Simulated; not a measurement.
## Which isomer of AlF2H4NSi gives these data?

These gas-phase data were calculated for one isomer of AlF2H4NSi at PBE-D3(BJ)/def2-SVP (harmonic, unscaled wavenumbers; equilibrium rotational constants with average atomic masses):

| Property | Result |
| --- | --- |
| rotational constants | 10.39, 1.131, 1.117 GHz |
| all wavenumbers above 1500 cm⁻¹ | 3483, 2204, 2192, 1960 |
| dipole moment | 1.28 D (PBE0/def2-TZVPD) |

Candidates:

(1) `[F][Al]([F])[NH][SiH3]`, a singlet
(2) `[F][AlH][NH][SiH2]F`, a singlet

Task: Assign the data to one candidate and say why.

Result: Candidate (2). The band at 1960 cm⁻¹ lies where the Al–H stretch is expected; (1) has no mode between 1700 and 2050 cm⁻¹.

The same quantities for all candidates:

```tsv
	rotational constants (GHz)	wavenumbers above 1500 cm⁻¹	dipole (D)	E above the lowest, PBE-D3(BJ)/def2-SVP (kcal/mol)
(1)	5.869, 1.567, 1.255	3493, 2191, 2151, 2146	2.05	0.0
(2)	10.39, 1.131, 1.117	3483, 2204, 2192, 1960	1.28	6.7
```

Harmonic stretches to hydrogen usually lie a few per cent above observed fundamentals. Each candidate is one conformer. Programs: an electronic-structure code.

Time and hardware: 6 timed runs behind this (inputs of 9 atoms) took 4.5 to 28 s of wall time each (median 11 s), on 2 threads of Intel Xeon 6975P-C (Granite Rapids). The hosts were shared with other jobs. The program was a development build.
